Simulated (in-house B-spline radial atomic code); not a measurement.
Radial electron density of neutral curium, [Rn] (5f5/2)6 (5f7/2)1 (6d3/2)1 7s2. Level of theory: Dirac-Hartree-Fock, average of the jj configuration, Fermi nucleus of rms radius 5.81532 fm; calculated with a B-spline radial code for spherical atoms.

Columns: r (bohr), 4πr²n(r) (electrons per bohr), bar.

```
0.000264    4.638 #
0.000335    6.577 ##
0.000424      9.2 ##
0.000538     12.8 ###
0.000682    17.62 ####
0.000864       24 ######
  0.0011    32.52 ########
 0.00139     43.1 ##########
 0.00176    56.35 #############
 0.00223    72.28 #################
 0.00283    90.61 #####################
 0.00359    110.1 ##########################
 0.00455    128.7 ##############################
 0.00576    143.5 ##################################
 0.00731    151.8 ####################################
 0.00926    151.4 ###################################
  0.0117    143.8 ##################################
  0.0149    134.7 ################################
  0.0189    134.3 ###############################
  0.0239    148.7 ###################################
  0.0303    172.8 #########################################
  0.0384    187.7 ############################################
  0.0487      178 ##########################################
  0.0617    156.4 #####################################
  0.0783    156.3 #####################################
  0.0992    179.3 ##########################################
   0.126    176.9 #########################################
   0.159    136.3 ################################
   0.202    116.6 ###########################
   0.256    134.1 ###############################
   0.325    120.1 ############################
   0.412    71.92 #################
   0.522    47.43 ###########
   0.662    43.41 ##########
   0.839    32.85 ########
    1.06    21.01 #####
    1.35    13.73 ###
    1.71    8.327 ##
    2.17     4.04 #
    2.74    1.866 
    3.48    1.036 
    4.41   0.6145 
    5.59   0.2846 
    7.09   0.0871 
    8.98  0.01585 
    11.4 0.001448 
    14.4 6.094e-05
```

On this grid the curve has 4 maxima, near 0.00731, 0.0384, 0.0992, 0.256 bohr.

The 5f7/2 radial function P(r) = rR(r), positive near the nucleus, with its small component Q(r) (sign convention: Q ≈ (P' + κP/r)/2c):

| r (bohr) | P | Q |
| --- | --- | --- |
| 0.0189 | 0.001421 | -0.0001172 |
| 0.0303 | 0.007115 | -0.0005695 |
| 0.0487 | 0.03134 | -0.002405 |
| 0.0783 | 0.1123 | -0.008175 |
| 0.126 | 0.2953 | -0.02024 |
| 0.202 | 0.4796 | -0.03169 |
| 0.325 | 0.288 | -0.02463 |
| 0.522 | -0.4223 | 0.0002192 |
| 0.839 | -0.953 | 0.01503 |
| 1.35 | -0.7858 | 0.01077 |
| 2.17 | -0.3665 | 0.003773 |
| 3.48 | -0.1038 | 0.0007909 |
| 5.59 | -0.01532 | 8.925e-05 |

Timing: the run behind this took 1.8 s on one thread (processor not recorded).
